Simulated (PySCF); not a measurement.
Working out the electron affinity of Po

Po⁻ [Xe] 4f14 5d10 6s2 6p5 (2P) → Po [Xe] 4f14 5d10 6s2 6p4 (3P). All numbers are calculated (PySCF 2.14, scalar relativity through the core potential, in aug-cc-pVTZ-PP with one added diffuse shell each of d, f type with ECP60MDF (6s5p5d3f, 67 functions)). Frozen: 5s2 5p6 5d10. Energies in hartree (1 hartree = 27.21139 eV):

```
             part  Po⁻ (lower)   Po (upper)
              UHF  -236.759834  -236.726168
MP2 opposite-spin    -0.079240    -0.057184
    MP2 same-spin    -0.023956    -0.017409
```

Q: What does Hartree-Fock give?

A: (-236.726168) − (-236.759834) = 0.033666 hartree = 0.916 eV.

Q: What do MP2 and SCS-MP2 (6/5 opposite-spin, 1/3 same-spin) give?

A: The opposite-spin parts differ by 0.600 eV and the same-spin parts by 0.178 eV. MP2: 0.916 + (0.600) + (0.178) = 1.694 eV. SCS-MP2: 0.916 + 1.2 × (0.600) + (0.178)/3 = 1.695 eV.
